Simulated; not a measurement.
Results of a calculation; reference values are marked as such.
U3+, configuration [Xe] 4f14 5d10 5f3 6s1.5 6p6 7s0.5 (fractional occupations, a model configuration). Level of theory: scalar-relativistic Kohn-Sham, LDA (Slater exchange, Perdew-Wang correlation), spin-polarised, spherical densities, finite nucleus; open shells are filled with parallel spins first (spin-orbit coupling, left out, can overturn this in heavy ions); Fermi nuclear charge, rms radius 5.8571 fm (a radial shooting solver on a logarithmic mesh with Libxc functionals).

Normalised radial functions P(r) = r R(r), r in bohr:

```
   r/bohr * 6s down, o 6p up (the largest magnitude, 1, reaches the edge; | marks zero, & curves that meet)
 0.001184                             o *
 0.001898                             o  *
 0.003018                             o  *
   0.0048                             |o  *
 0.007695                             |o *
  0.01224                             |*o
  0.01962                           * |   o
   0.0312                        *    |    o
  0.04963                         *   | o
  0.07956                         o   |   *
   0.1265                       o     |     *
   0.2013                      *      |    o
   0.3226                        *    |     o
   0.5131                  o          |              *
   0.8227                         &   |
    1.308  *                          |                    o
    2.081               *             |                   o
    3.336                           * |    o
    5.306                             &
    8.506                             &
```

6s down: eigenvalue -71.967 eV, 5 radial nodes at r = 0.0154, 0.0633, 0.163, 0.358, 0.778 bohr, <r> = 1.46 bohr, 90 % of the charge inside 2.07 bohr. 6p up: eigenvalue -48.515 eV, 4 radial nodes at r = 0.0595, 0.169, 0.390, 0.885 bohr, <r> = 1.76 bohr, 90 % of the charge inside 2.51 bohr.

The run behind this needed 0.33 s (wall time) on one thread (processor not recorded).
